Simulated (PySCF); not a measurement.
Isomers of C5H9BO2. Method: PBE0-D3(BJ)/def2-SVP geometry optimisation, gas phase (PySCF). Energies are electronic, without zero-point or thermal terms, for one conformer each. No frequencies were run at this level. Point groups hold within 0.08 Å.

Problem. Rank from lowest to highest electronic energy at this level (kJ/mol).
A. BMe2(malonaldehydate) (`CB1(C)OC=CC=O->1`)
B. `[CH3:1][B:2]([CH3:3])[C@H:4]1[CH2:5][O:6][C:7]1=[O:8]` with C1–B2–C4–C5 -160°
C. `[CH2:1]=[C:2]([CH3:3])/[CH:4]=[CH:5]/[B:6]([OH:7])[OH:8]` with C1–C2–C4–C5 -179°, C5–B6–O7–H 1°, C5–B6–O8–H 180°

Solution. C (0.0), A (76.4), B (206.1).

As drawn, the lowest has an O–H bond, a B–O bond and a C=C bond outside aromatic rings, which the highest lacks; the highest has a four-membered ring, a C=O bond and a C(=O)–O unit, which the lowest lacks.

```json
{"SMILES": "C=C(C)/C=C/B(O)O", "E (Eh)": "-370.64207", "E rel (kJ/mol)": "0.0", "dipole (D)": "1.43", "point group": "near Cs", "A, B, C (MHz)": "4694, 909.9, 766.0"}
{"SMILES": "CB1(C)OC=CC=O->1", "E (Eh)": "-370.61297", "E rel (kJ/mol)": "76.4", "dipole (D)": "3.87", "point group": "near Cs", "A, B, C (MHz)": "3180, 1862, 1665"}
{"SMILES": "CB(C)[C@H]1COC1=O", "E (Eh)": "-370.56356", "E rel (kJ/mol)": "206.1", "dipole (D)": "4.14", "point group": "C1", "A, B, C (MHz)": "2988, 1665, 1175"}
```

Timing: 3 timed runs behind this (PBE0-D3(BJ)/def2-SVP geometry optimisation; inputs of 17 atoms) took 44 s to 2.8 min of wall time each, on one thread of Arm Neoverse V1 or Intel Xeon 6975P-C (where recorded). Some hosts were shared with other jobs.
